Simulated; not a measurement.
Reactions of AlFH$_{2}$OSe (`[OH][Al]([F])[SeH]`).

Computed with an electronic-structure code on PBE0-D4/def2-TZVP structures; ΔE is electronic, products minus reactants. CCSD(T)/CBS is the MP2 limit (def2-TZVPP, def2-QZVPP) plus CCSD(T) − MP2 in def2-TZVPP, frozen cores. This one scheme is used for every species. DFT in def2-TZVPP. For Br, Se outer-core shells are correlated without core-valence functions, which leaves a few kJ/mol of doubt a bond. Scalar relativity is left out up to krypton. One conformer a species, not always the lowest.

| reaction | PBE-D4 (kJ/mol) |
| --- | --- |
| `[OH][Al]([F])[SeH]` + `C[SiH3]` → `[OH][Al]([F])[CH2][SiH3]` + H₂Se | 95 |
| `[OH][Al]([F])[SeH]` + `BO` → `B[O][Al]([OH])[F]` + H₂Se | 0 |
| `[OH][Al]([F])[SeH]` + NH₃ → `[NH2][Al]([OH])[F]` + H₂Se | 35 |
| `[OH][Al]([F])[SeH]` + HBr → `[OH][Al]([F])[Br]` + H₂Se | -35 |
| `[OH][Al]([F])[SeH]` + silanol → `[OH][Al]([F])[O][SiH3]` + H₂Se | -27 |

Give the CCSD(T)/CBS values in the same order. (Best estimate.)

Computed: 99, -10, 31, -40, -38 kJ/mol.

Largest T1 diagnostic: 0.014, for `BO`.

Wall times of runs on species here: PBE0-D4/def2-TZVP vibrational analysis (11 runs), 3.5 s to 2.8 min each. They ran on 2 to 4 threads of various AMD EPYC and Arm Neoverse processors (where recorded). Some shared hosts; development build.
